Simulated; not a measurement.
The structure below was handed to an optimiser as a first guess. H3NSi2, drawn as [H]/N=[SiH]/[SiH].

```xyz
6

Si    -0.2586     0.4138    -0.0846
N     -1.1945    -0.7960     0.4104
Si     1.9029     0.4541     0.4769
H     -0.8251     1.4927    -0.9076
H     -2.1906    -0.8151     0.1514
H      2.5658    -0.7495    -0.0465
```
Charge 0, spin multiplicity 1.

Describe the outcome of relaxing it with PBE/def2-TZVP, restricted.

After 38 energy evaluations the energy has fallen by 39.4 kcal/mol and it rearranges. Against the intended bonding: No longer counted as bonds: Si1–Si3 (2.23 → 3.12 Å). Newly counted as bonds: N2–Si3 (3.34 → 1.76 Å). The end point (Cs): minimum.

Final geometry:
```xyz
6

Si    -0.0866     0.8742    -1.0707
N     -0.2653    -0.1943     0.3197
Si     1.0455    -1.0946     1.0713
H     -1.5900     1.2694    -1.1315
H     -1.1909    -0.3156     0.7379
H      2.0873    -0.5391     0.0733
```

Another start of this set ends 34.5 kcal/mol lower at this level (bonds 3 H–Si, 2 N–Si; C3v). Bonds are judged by distance (1.2 times the sum of covalent radii, 1.32 for bridging hydrogen, 1.5 where pieces are held stiffly; atoms across a flat four-ring of two O, N, S or halogen bridges, and doubly bridged s-block atoms, are not joined).
